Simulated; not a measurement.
Input:

Input:
```yaml
crystal:
  periodic: [false, false, false]
  atoms:
    - {symbol: C, position_ang: [-0.01842575, -0.01201890, -1.11898932]}
    - {symbol: C, position_ang: [0.00331066, 0.00215950, 0.20105489]}
    - {symbol: H, position_ang: [0.85046000, 0.27258854, -1.70682953]}
    - {symbol: H, position_ang: [-0.90609165, -0.30887639, -1.67165997]}
    - {symbol: C, position_ang: [0.02438704, 0.01590737, 1.48101601]}
basis:
  gaussian:
    orbitals: def2-TZVP
hamiltonian:
  xc: {name: PBE}
relax: {f_tol: 0.003, max_steps: 100}
```

Task: What final total energy does it print?

Result: -115.21808 Eh (PBE/def2-TZVP). The basis has 105 functions.
